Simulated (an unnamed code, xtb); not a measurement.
Isomers of C6H9FSi in order of energy

7 gas-phase structures of C6H9FSi, from a drawn sample of its isomers (lower ones may exist). Each was relaxed with GFN2-xTB; where two conformers were screened, the lower at r2SCAN-D4/def2-SVP is listed:

A. `C[C@H](F)C1=CC=C[SiH2]1`, a singlet
B. `C=C1C[Si@H](F)C12CC2`, a singlet
C. `C=C(C=C=CC)[SiH2]F`, a singlet
D. `FC[SiH2]C1=CC=CC1`, a singlet
E. `CCC1=C[SiH2]C=C1F`, a singlet
F. `CC1=CC=C(CF)[SiH2]1`, a singlet
G. `CC1=C[SiH2]C(F)=CC1`, a singlet

Problem. Which do you expect lowest at r2SCAN-D4/def2-SVP, and how would the others follow?

Solution. Calculated order at r2SCAN-D4/def2-SVP: B (0.0), C (41.3), E (56.7), G (63.7), A (79.6), F (88.3), D (96.9) kJ/mol.

Energies above the lowest of each column, in kJ/mol; the last columns are at B3LYP-D3(BJ)/def2-SVP geometries and were run for some of them only (a dash: not run or not comparable):

```csv
structure,GFN2-xTB,HF/STO-3G,r2SCAN-D4/def2-SVP,B3LYP-D3(BJ)/def2-SVP,CCSD(T)/def2-SVP + ΔMP2/def2-TZVPP
B,0.0,55.9,0.0,0.0,0.0
C,46.0,214.7,41.3,20.1,30.9
E,99.2,9.2,56.7,52.6,80.4
G,92.5,0.0,63.7,55.7,–
A,116.6,47.8,79.6,68.9,–
F,111.3,44.7,88.3,–,–
D,101.6,48.0,96.9,–,–
```

CCSD(T)/def2-SVP + ΔMP2/def2-TZVPP puts B lowest of those it was run on; HF/STO-3G picks G. Flexible structures stand in one conformer each, not always the lowest. Frequencies (GFN2-xTB) were run for B, C, E alone. The ΔMP2 step shifts differences by up to 18.4 kJ/mol, which makes them less sure. ΔMP2 is the change of the MP2 energy from the smaller to the larger basis.

Over these structures GFN2-xTB departs from r2SCAN-D4/def2-SVP by 14.5 kJ/mol on average once a common shift is removed. The r2SCAN-D4/def2-SVP energy: about 1.9 s on a shared host (unnamed code).

Hardware used for the timed runs behind this: 4 threads of Arm Neoverse V2. The machines were shared, and the unnamed code was a development build.
